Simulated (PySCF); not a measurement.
B3LYP has the VWN-RPA correlation part, as in Gaussian. Excitations are Tamm–Dancoff values on a coarser integration grid. The basis has no diffuse functions, so Rydberg states are missing or too high.

Cartesian coordinates (Å):
SMILES: C(C)N=B
```xyz
10

B      2.0036     1.0168    -0.1721
N      1.1043     0.2323     0.1431
C      0.0440    -0.6358     0.4851
C     -1.3164    -0.0923     0.0518
H      2.8591     1.7536    -0.4672
H      0.0444    -0.8006     1.5678
H      0.2118    -1.6139     0.0220
H     -1.5128     0.8695     0.5271
H     -1.3448     0.0493    -1.0293
H     -2.1100    -0.7874     0.3325
```
Charge 0, multiplicity 1.

Q: Estimate the T1 excitation (TDA), LUMO and HOMO–LUMO gap that B3LYP-D3(BJ)/def2-TZVP (PySCF 2.14.0) returns for this input.

A: 
```
Item                   Value
-------------------  -------
T1 excitation (TDA)  5.56 eV
LUMO                 0.49 eV
HOMO–LUMO gap        7.96 eV
```
